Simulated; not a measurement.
Species: tert-butylsilane, C4H12Si, charge 0, multiplicity 1. 
Structure (B3LYP-D3(BJ)/def2-TZVP minimum search):
```xyz
17

C      0.6025    -1.5649    -0.2662
C     -0.2157    -0.3044     0.0503
C     -1.4291    -0.2278    -0.8881
C     -0.6939    -0.3524     1.5090
Si     0.8713     1.2293    -0.2033
H      0.9559    -1.5688    -1.2997
H      1.4732    -1.6565     0.3870
H     -0.0124    -2.4598    -0.1241
H     -1.1275    -0.1976    -1.9375
H     -2.0670    -1.1076    -0.7530
H     -2.0397     0.6556    -0.6883
H     -1.3235    -1.2337     1.6711
H      0.1438    -0.4131     2.2074
H     -1.2858     0.5277     1.7698
H      2.0529     1.1790     0.6940
H      1.3469     1.2987    -1.6079
H      0.1020     2.4630     0.0968
```

Dipole moments at this geometry, in debye (magnitudes).

```csv
level,program,dipole (D)
SVWN5/def2-TZVPD,unnamed code,0.82
PBE/def2-TZVPD,unnamed code,0.83
r2SCAN/def2-TZVPD,unnamed code,0.82
B3LYP/def2-TZVPD,unnamed code,0.78
BHLYP/def2-TZVPD,unnamed code,0.75
r2SCANh/def2-TZVPD,unnamed code,0.81
HSE06/def2-TZVPD,unnamed code,0.81
CAM-B3LYP/def2-TZVPD,unnamed code,0.76
CCSD(T)/aug-cc-pV(D+d)Z,unnamed code,0.77
```
